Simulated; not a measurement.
Species: AlN, charge 0, triplet. AlN (SMILES [N]=[Al], triplet).
B3LYP-D3(BJ)/def2-TZVP minimum from the program:
```xyz
2

Al     0.0000     0.0000    -0.6274
N      0.0000     0.0000     1.1651
```
Charge 0, spin multiplicity 3.

Total energies in cc-pV(Q+d)Z, 8 correlated electrons, 6 frozen orbitals. Radicals and triplets start from unrestricted determinants; spin-orbit coupling is neglected. Correlated methods leave the cores frozen. No relativity. The UHF reference of AlN ([N]=[Al], triplet) is spin-contaminated (<S^2> up to 0.07 over the pure value in the sets run). The determinant of AlN ([N]=[Al], triplet) is a saddle point of the SCF energy; a lower one exists at -296.32031 Eh, so the HF row is not the lowest UHF energy. The choice of determinant also shifts the correlated rows: from the lower one, CCSD(T) gives -296.54470 Eh.

| method | program | energy (Eh) | minus CCSDT(Q) (mEh) |
|---|---|---|---|
| HF | unnamed code | -296.30630 | 244.47 |
| MP2 | unnamed code | -296.50677 | 44.00 |
| CCSD | unnamed code | -296.53601 | 14.76 |
| CCSD(T) | unnamed code | -296.54741 | 3.36 |
| CCSDT(Q) | unnamed code | -296.55077 | 0.00 |

Rough core times of the program's runs on a shared machine: CCSD(T) 2 min, CCSDT(Q) 20 min.
